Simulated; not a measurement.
## Match the barriers

Saddle point of CH4F2OSi, closed shell (CH₄F₂OSi ([CH3][O][SiH]([F])[F]) → SiH₂F₂ ([F][SiH2][F]) + CH₂O ([CH2][O]); bonds formed: Si1–H4; bonds broken: Si1–O2, C3–H4), PBE0-D4/def2-TZVP structure:

```tsv
atom	x (Å)	y (Å)	z (Å)
Si1	-0.8676	0.1648	0.4327
O2	0.3105	0.7920	-1.1057
C3	1.1037	-0.0839	-0.6536
H4	0.5325	-0.4854	0.7545
F5	-1.7050	-0.6758	-0.6185
F6	-1.5129	-0.3992	1.7939
H7	-0.9912	1.6084	0.6222
H8	2.0717	0.2044	-0.2139
H9	1.0584	-1.1253	-1.0116
```

Program: an electronic-structure code. Basis: def2-TZVPP, with def2-QZVPP for the basis limit. Cores are frozen in the correlated methods. Extrapolation: Hartree–Fock as exp(−7.88 √X), correlation as X^−2.97. Four methods, as single points on the PBE0-D4 structures, gave these electronic barriers from the start structure: 293.3, 314.2, 355.9, 382.6 kJ/mol.

**Question.** The methods were, in alphabetical order, BHLYP-D4, HF, r2SCAN-D4, SPW92. Which gave which? (Judge from chemistry; the calculation decides.)

**Answer.** By the calculation: SPW92 293.3; r2SCAN-D4 314.2; BHLYP-D4 355.9; HF 382.6 kJ/mol. For comparison, CCSD(T) at an estimated basis limit (MP2 extrapolated from triple and quadruple zeta, plus CCSD(T) − MP2 in triple zeta) gives 340.7 kJ/mol.

The T1 diagnostic stays at or below 0.017.

Labels in which every atom is bracketed show which atoms are joined, not bond orders.

For scale, one of the runs: CCSD(T)/def2-TZVPP, 222 basis functions, launched by `dft run in.yaml --threads 4 --pin off --events-out ev --progress --plain --max-ram 9574MiB`. The run took 2.1 min on 4 CPU threads of an Arm Neoverse V1 (shared host), with 3.7 GiB of host memory at its peak.
